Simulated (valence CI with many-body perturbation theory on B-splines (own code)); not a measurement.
Forbidden lines of Lr LXIV

Computed by valence CI with perturbative core correlation (CI+MBPT): four valence electrons over a frozen Dirac-Fock core [Kr], radial functions for each j: 9 s, 9 p, 10 d, 8 f, 5 g, 3 h, 1 i, with the one-electron correlation potential Σ1, the two-electron term Σ2, the three-electron term Σ3, Breit, model QED; selected CI, second order for the rest (own B-spline code, finite nucleus).

The last digits are not significant, and no measured levels were compared; by estimate large intervals hold to a few tenths of a per cent, small ones and those within an open d or f shell to about a per cent. The list stops below the first excitations out of the core. Only levels of the ground parity were solved; by the run's estimate the other parity begins above the list, which can be wrong where configurations are misplaced.

Lines 1 to 24 of 24 in falling wavelength, among levels below 1780800 cm⁻¹, chosen from the decays that carry over 1 % of a level's rate. Wavelengths and rates use the calculated energies. Electric multipoles are in the length gauge, E1 and E2 with the static RPA response of the core. Weak lines are less certain than strong ones. Lines between different terms over intervals too small for the method are left out, as are lines whose strength nearly cancels. The highest levels of a list are the least certain. Branching is blank where the lifetime is uncertain.

Levels are named by their leading jj configuration (3d3/2^4 stands for four electrons in 3d with j = 3/2), which in mixed levels can hold well under half, so a name can repeat and another be missing. Letters in brackets count levels of one name in rising energy.

```
λ vac (nm)                      Upper                Lower  Type   A (s⁻¹)  Branch %
     713.2        (4d3/2^3 4d5/2) J=3  (4d3/2^3 4d5/2) J=2    M1  2.32e+01          
     299.3        (4d3/2^3 4d5/2) J=3  (4d3/2^3 4d5/2) J=4    M1  2.38e+02          
     121.1        (4d3/2^3 4d5/2) J=2  (4d3/2^3 4d5/2) J=1    M1  5.34e+03      20.3
     13.60  (4d3/2^2 4d5/2^2) J=2 [a]  (4d3/2^3 4d5/2) J=3    M1  3.77e+05       2.1
     13.34  (4d3/2^2 4d5/2^2) J=2 [a]  (4d3/2^3 4d5/2) J=2    M1  2.90e+06      16.0
     13.20  (4d3/2^2 4d5/2^2) J=4 [a]  (4d3/2^3 4d5/2) J=3    M1  1.16e+06      10.3
     13.07  (4d3/2^2 4d5/2^2) J=3 [a]  (4d3/2^3 4d5/2) J=3    M1  6.54e+06      58.2
     12.83  (4d3/2^2 4d5/2^2) J=3 [a]  (4d3/2^3 4d5/2) J=2    M1  4.58e+06      40.8
     12.64  (4d3/2^2 4d5/2^2) J=4 [a]  (4d3/2^3 4d5/2) J=4    M1  1.01e+07      89.6
     12.63        (4d3/2^3 4d5/2) J=1        (4d3/2^4) J=0    M1  1.12e+07     100.0
     12.23      (4d3/2^2 4d5/2^2) J=5  (4d3/2^3 4d5/2) J=4    M1  5.31e+06      99.9
     12.17  (4d3/2^2 4d5/2^2) J=3 [b]  (4d3/2^3 4d5/2) J=3    M1  1.63e+06      24.1
     12.11      (4d3/2^2 4d5/2^2) J=1  (4d3/2^3 4d5/2) J=2    M1  9.69e+06      99.6
     12.03  (4d3/2^2 4d5/2^2) J=4 [b]  (4d3/2^3 4d5/2) J=3    M1  2.05e+06      97.7
     12.02  (4d3/2^2 4d5/2^2) J=2 [a]  (4d3/2^3 4d5/2) J=1    M1  1.49e+07      81.9
     11.97      (4d3/2^2 4d5/2^2) J=6  (4d3/2^3 4d5/2) J=4    E2  5.25e+03          
     11.96  (4d3/2^2 4d5/2^2) J=3 [b]  (4d3/2^3 4d5/2) J=2    M1  1.61e+05       2.4
     11.96      (4d3/2^2 4d5/2^2) J=0  (4d3/2^3 4d5/2) J=1    M1  2.33e+07     100.0
     11.93  (4d3/2^2 4d5/2^2) J=2 [b]  (4d3/2^3 4d5/2) J=3    M1  7.54e+04       2.3
     11.73  (4d3/2^2 4d5/2^2) J=2 [b]  (4d3/2^3 4d5/2) J=2    M1  2.90e+06      87.5
     11.69  (4d3/2^2 4d5/2^2) J=3 [b]  (4d3/2^3 4d5/2) J=4    M1  4.94e+06      73.2
     11.57  (4d3/2^2 4d5/2^2) J=4 [b]  (4d3/2^3 4d5/2) J=4    M1  2.65e+04       1.3
     11.44        (4d3/2^3 4d5/2) J=2        (4d3/2^4) J=0    E2  2.09e+04      79.7
     10.69  (4d3/2^2 4d5/2^2) J=2 [b]  (4d3/2^3 4d5/2) J=1    M1  2.88e+05       8.7
```

The run behind this needed 90 s on one thread of Intel Xeon 6975P-C (Granite Rapids). The host was shared with other jobs.
